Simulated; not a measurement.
Redistribution: C2H5Br + CH4S → C2H6S + CH3Br

Species: C2H5Br (bromoethane) `CCBr`, singlet; CH4S (methanethiol) `CS`, singlet; C2H6S (ethanethiol) `CCS`, singlet; CH3Br (bromomethane) `CBr`, singlet. The partners trade Br for SH; both sit on C, so the bond types are kept.

Shapes, held fixed at every level: PBE0-D4/def2-TZVP. Flexible molecules stand in one conformer, not always the lowest. Programs: an electronic-structure code. The zero-point and thermal change to 298 K, harmonic and unscaled (PBE0-D4/def2-TZVP), is -0.1 kJ/mol.

**What was measured.** Tabulated heats of formation (Active Thermochemical Tables, CRC Handbook of Chemistry and Physics): C2H5Br -63.1 (ATcT); CH4S -22.9 (CRC); C2H6S -46.1 (CRC); CH3Br -36.4 (ATcT) kJ/mol, which give ΔH(298 K) = +3.5 kJ/mol.

```csv
level,kind,ΔH (kJ/mol),computed − measured,core time (all species)
SPW92/def2-TZVPP,LDA,+3.7,+0.1,9.3 s
BHLYP-D4/def2-TZVPP,global hybrid,+3.7,+0.1,18 s
r2SCAN0-D4/def2-TZVPP,global hybrid,+3.9,+0.3,28 s
wB97M-V/def2-TZVPP,range-separated hybrid,+3.3,-0.3,61 s
MP2/def2-TZVPP,perturbation theory,+3.5,-0.1,–
CCSD(T)/def2-SVP,coupled cluster or CI,+1.4,-2.2,12 s
CCSD/def2-TZVPP,coupled cluster or CI,+3.4,-0.2,–
CCSD(T)/def2-TZVPP,coupled cluster or CI,+3.2,-0.3,2.2 min
```

All levels lie within 4 kJ/mol, near the uncertainty of the heats themselves, so they can't be ranked here. Relativity is left out for Br unless named. Correlated rows may include outer-core shells of Br, which these sets cover unevenly. Core time is wall time times threads, on shared x86 and Arm servers, and rough.

Cost: 28 timed runs behind this (inputs of 5 to 9 atoms) took 0.2 to 60 s of wall time each (median 2.1 s), on 2 to 4 threads of Intel Xeon 6975P-C or Intel Xeon Platinum 8259CL (where recorded). Of these: CCSD(T)/def2-SVP single point (4 runs), 0.2 to 2.2 s each; PBE0-D4/def2-TZVP vibrational analysis (4 runs), 7.5 to 60 s each. This isn't a like-for-like benchmark. Some hosts were shared, and the program was a development build.
